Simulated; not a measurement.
Effect of the nuclear size on the dubnium ion Db+, [Rn] 5f14 6d2 7s2. All-electron calculation, Dirac Kohn-Sham, BLYP, spin-unpolarised, spherical densities, finite nucleus; open shells fill j = l - 1/2 first; Fermi nuclear charge, rms radius 5.96 fm. Program: a radial shooting solver on a logarithmic mesh with Libxc functionals. The rms radius is varied about that value; shifts are against it.

\begin{tabular}{lrrrrrrrrr}
rms radius (fm) & total energy shift (eV) & density at nucleus (e/bohr^3) & 1s1/2 shift (meV) & 2s1/2 shift (meV) & 6s1/2 shift (meV) & 6p1/2 shift (meV) & 7s1/2 shift (meV) & 6d3/2 shift (meV) & 7p1/2 (empty) shift (meV) \\ \hline
5.0957 & -360 & 2.124e+07 & -132000 & -25900 & -100 & -4.70 & -9.32 & 5.91 & 1.47 \\
5.5963 & -153 & 1.974e+07 & -56300 & -11000 & -42.7 & -2.01 & -3.96 & 2.51 & 0.625 \\
5.9599 & 0 & 1.879e+07 & 0.000 & 0.000 & 0.000 & 0.000 & 0.000 & 0.000 & 0.000 \\
6.1387 & 75.9 & 1.835e+07 & 28000 & 5470 & 21.2 & 1.00 & 1.96 & -1.25 & -0.310 \\
6.6751 & 307 & 1.719e+07 & 113000 & 22100 & 85.5 & 4.08 & 7.93 & -5.04 & -1.25 \\
\end{tabular}

Slopes of the eigenvalues against <r^2> in GHz/fm^2, as finite differences over the two radii next to the reference (eigenvalue slopes, not the field-shift constants of lines): 1s1/2 3200000, 2s1/2 626000, 6s1/2 2430, 6p1/2 115, 7s1/2 225, 6d3/2 -143, 7p1/2 (empty) -35.5.

Timing: 5 timed runs behind this took 0.29 to 0.3 s of wall time each (median 0.3 s), on one thread (processor not recorded).
